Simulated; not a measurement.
Results of a calculation; reference values are marked as such.
Rf3+, configuration [Rn] 5f14 7s1 (the NIST ground configuration).

Level of theory: Dirac Kohn-Sham, PBE, spin-unpolarised, spherical densities, point nucleus (a radial shooting solver on a logarithmic mesh with Libxc functionals).

Energy parts (hartree):
| part | energy |
|---|---|
| total | -38777.3525 |
| kinetic | 52041.2366 |
| electron-nucleus | -104262.8153 |
| Hartree | 14050.3009 |
| exchange-correlation | -606.0746 |

Orbitals (lengths in bohr, moments of r in powers of bohr; r(90%) holds 90 % of the orbital's charge):
orbital  occ.  eigenvalue (hartree)  r(90%)  small-component weight
1s1/2       2             -5799.540  0.0211                1.72e-01
2s1/2       2             -1138.579  0.0738                4.17e-02
2p1/2       2             -1100.966  0.0632                4.18e-02
2p3/2       4             -835.9841  0.0792                3.32e-02
3s1/2       2             -298.9009   0.180                1.45e-02
3p1/2       2             -282.0421   0.172                1.45e-02
3p3/2       4             -219.0407   0.202                1.19e-02
3d3/2       4             -194.1653   0.179                1.18e-02
3d5/2       6             -182.5021   0.187                1.12e-02
4s1/2       2             -82.19226   0.374                5.51e-03
4p1/2       2             -74.38012   0.374                5.40e-03
4p3/2       4             -56.97799   0.429                4.42e-03
4d3/2       4             -45.16234   0.429                4.20e-03
4d5/2       6             -42.16195   0.444                3.98e-03
4f5/2       6             -26.59673   0.433                3.63e-03
4f7/2       8             -25.74426   0.440                3.54e-03
5s1/2       2             -20.25170   0.740                1.97e-03
5p1/2       2             -16.97008   0.765                1.86e-03
5p3/2       4             -12.30932   0.884                1.47e-03
5d3/2       4              -7.63756   0.976                1.24e-03
5d5/2       6              -6.95958    1.02                1.16e-03
6s1/2       2              -3.87439    1.61                4.97e-04
6p1/2       2              -2.85520    1.80                4.07e-04
6p3/2       4              -2.08294    2.17                2.79e-04
5f5/2       6              -1.73053    1.44                6.95e-04
5f7/2       8              -1.62025    1.49                6.61e-04
7s1/2       1              -1.02914    3.83                9.12e-05

The highest occupied level is 7s1/2 at -28.004 eV. Summed over all electrons, <r^2> = 51.26 bohr^2, which gives a Langevin (diamagnetic) susceptibility term of -40.6 x 10^-6 cm^3/mol. The density falls to 0.001 e/bohr^3 at r = 3.81 bohr.

Cost: the run behind this needed 0.21 s of wall time on one thread (processor not recorded).
